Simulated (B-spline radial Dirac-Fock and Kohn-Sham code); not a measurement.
Form factor and incoherent scattering function of La²⁶⁺

System: lanthanum as La²⁶⁺ in the configuration 1s2 2s2 2p6 3s2 3p6 3d10 4s2 4p1.

Input file task.json (cfg lists n, l and occupation; rrms is the nuclear radius in fm):

```json
{"items": [{
  "Z": 57,
  "q": 26,
  "cfg": [[1, 0, 2], [2, 0, 2], [2, 1, 6], [3, 0, 2], [3, 1, 6], [3, 2, 10], [4, 0, 2], [4, 1, 1]],
  "A": 139,
  "rrms": 4.855,
  "do": ["scatter"],
  "s": [0.0, 0.1, 0.12, 0.14, 0.18, 0.22, 0.26, 0.32, 0.4, 0.49, 0.59, 0.73, 0.89, 1.09, 1.33, 1.63, 1.99, 2.44, 2.98, 3.65, 4.47, 5.47, 6.69],
  "pz": [0, 0.1, 0.2, 0.3, 0.4, 0.5, 0.6, 0.8, 1.0, 1.2, 1.4, 1.6, 1.8, 2.0, 2.5, 3.0, 4.0, 5.0, 7.0, 10.0, 15.0, 20.0, 30.0, 40.0, 60.0, 100.0],
  "hv_scatter": [2000, 5000, 8047.8, 17479.3, 50000, 100000, 200000, 500000]
}]}
```

Run with: `python xray_run.py task.json out`

Model: Dirac-Fock orbitals of the configuration average with a finite nucleus. Program: a radial finite-basis atomic code. f₀ is the Fourier transform of the spherical electron density, S the Waller-Hartree incoherent function, and s = sin θ/λ.

```
s (Å⁻¹)      f₀       S
      0  31.000   0.000
    0.1  30.800   0.226
   0.12  30.713   0.323
   0.14  30.610   0.436
   0.18  30.361   0.708
   0.22  30.056   1.034
   0.26  29.698   1.406
   0.32  29.072   2.033
    0.4  28.095   2.952
   0.49  26.849   4.036
   0.59  25.348   5.235
   0.73  23.168   6.840
   0.89  20.724   8.559
   1.09  17.909  10.579
   1.33  14.968  12.816
   1.63  11.940  15.265
   1.99   9.197  17.730
   2.44   6.998  20.227
   2.98   5.606  22.511
   3.65   4.674  24.554
   4.47   3.774  26.296
   5.47   2.806  27.692
   6.69   1.984  28.701
```

f₀ starts at the number of electrons, 31, and has fallen to half at s ≈ 1.29 Å⁻¹. The sum of ⟨r²⟩ over the electrons is 2.734 bohr².

Values without a named source are computed, but for edge energies of neutral atoms, which are taken from tables.
